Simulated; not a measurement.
Reactions of ClFH3NOSi (`N[Si](O)(F)Cl`).

Gas-phase electronic energies from the program, PBE0-D4/def2-TZVP geometries. CBS: MP2 limit from def2 TZ/QZ plus the TZ coupled-cluster correction, frozen cores. This one scheme is used for every species. Double bonds are as drawn, so ΔE can hold a change between cis and trans. DFT in def2-TZVPP. B3LYP here is the variant with VWN-RPA as its local correlation; programs differ in this. def2 core potentials past Kr. For Br, I outer-core shells are correlated without core-valence functions, which leaves a few kJ/mol of doubt a bond. Scalar relativity is left out up to krypton. One conformer a species, not always the lowest.

| reaction | PBE-D4 (kcal/mol) | r2SCAN-D4 (kcal/mol) | B3LYP-D4 (kcal/mol) | CCSD(T)/CBS(def2) (kcal/mol) |
| --- | --- | --- | --- | --- |
| `N[Si](O)(F)Cl` + `F[SiH]([SiH3])P` → `N[Si](F)(F)Cl` + `O[SiH]([SiH3])P` | 1.1 | 0.9 | 1.1 | 1.0 |
| `N[Si](O)(F)Cl` + `C=C[SiH2]I` → `C=C[Si](N)(O)F` + `Cl[SiH2]I` | 2.5 | 3.2 | 2.5 | 2.8 |
| `N[Si](O)(F)Cl` + `CO[Si]N` → `CO[Si](N)(F)Cl` + `N[Si]O` | 1.5 | 1.6 | 0.8 | 1.2 |
| `N[Si](O)(F)Cl` + HBr → `O[Si](F)(Cl)Br` + NH₃ | -4.9 | -3.8 | -3.2 | -3.9 |
| `N[Si](O)(F)Cl` + H₂ → `N[SiH](F)Cl` + H₂O | 21.3 | 24.4 | 22.8 | 22.3 |
| `N[Si](O)(F)Cl` + `C=N` → `C=N[Si](N)(O)F` + HCl | 13.0 | 13.1 | 11.9 | 12.8 |
| `N[Si](O)(F)Cl` → `F[Si]Cl` + `NO` | 125.7 | 138.6 | 130.7 | 136.9 |
| `N[Si](O)(F)Cl` + CH₄ → `C[Si](N)(O)Cl` + H–F | 33.2 | 37.0 | 36.5 | 35.3 |
| `N[Si](O)(F)Cl` + `O[SiH](O)/C=C\[SiH2]F` → `N[Si](O)(F)F` + `O[SiH](O)/C=C\[SiH2]Cl` | -3.2 | -3.6 | -3.4 | -4.1 |
| `N[Si](O)(F)Cl` + H₂O → `N[Si](O)(O)F` + HCl | -1.3 | -2.9 | -3.3 | -2.8 |

Largest T1 diagnostic: 0.014, for `F[Si]Cl`.

Wall-clock times of runs on species here (2 to 14 atoms): PBE0-D4/def2-TZVPP single point (28 runs), 0.05 to 8.5 s each on 2 to 4 threads, plus one NVIDIA H100 GPU for 2 of the runs; PBE0-D4/def2-TZVP vibrational analysis (23 runs), 0.15 s to 3.8 min each on 2 to 4 threads. They ran on various AMD EPYC, Arm Neoverse and Intel Xeon processors (where recorded). Some hosts and some GPUs were shared, and the program was a development build.
